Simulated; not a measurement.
Reactions of C3H7FOSi, SMILES `C[Si]1(F)CCO1`.

Computed with an electronic-structure code on PBE0-D4/def2-TZVP structures; ΔE is electronic, products minus reactants. CCSD(T)/CBS is the MP2 limit (def2-TZVPP, def2-QZVPP) plus CCSD(T) − MP2 in def2-TZVPP, frozen cores. This one scheme is used for every species, atoms too. Open shells (•) are unrestricted, without spin–orbit coupling. Spin–orbit coupling would lower the free atoms: a little for C, F, O, Si. Each species was taken in one conformer, which may not be the lowest.

Q: Order these by ΔE at CCSD(T)/CBS, lowest first. (An estimate is asked.)
A. `C[Si]1(F)CCO1` → 3 C• + F• + 7 H• + O• + Si•
B. `C[Si]1(F)CCO1` + HCl → `F[Si]1(Cl)CCO1` + CH₄
C. `C[Si]1(F)CCO1` + H₂ → `C[SiH]1CCO1` + H–F
D. `C[Si]1(F)CCO1` → `C/C([SiH3])=C(/O)F`
E. `C[Si]1(F)CCO1` → `C=C[SiH](F)OC`
F. `C[Si]1(F)CCO1` + NH₃ → `N[Si]1(F)CCO1` + CH₄
G. `C[Si]1(F)CCO1` → `C=C(F)O[SiH2]C`

A: B (-102.4 kJ/mol), F (-73.6 kJ/mol), E (+67.3 kJ/mol), C (+144.1 kJ/mol), G (+245.7 kJ/mol), D (+370.7 kJ/mol), A (+5341.2 kJ/mol).

Largest T1 diagnostic: 0.012, for `C/C([SiH3])=C(/O)F`.

Wall-clock times of runs on species here: PBE0-D4/def2-TZVP relaxation (12 runs), 0.15 to 41 s each. They ran on 2 to 4 threads of various AMD EPYC and Arm Neoverse processors (where recorded), plus one NVIDIA H100 GPU for 4 of the runs. Some shared hosts and GPUs; development build.
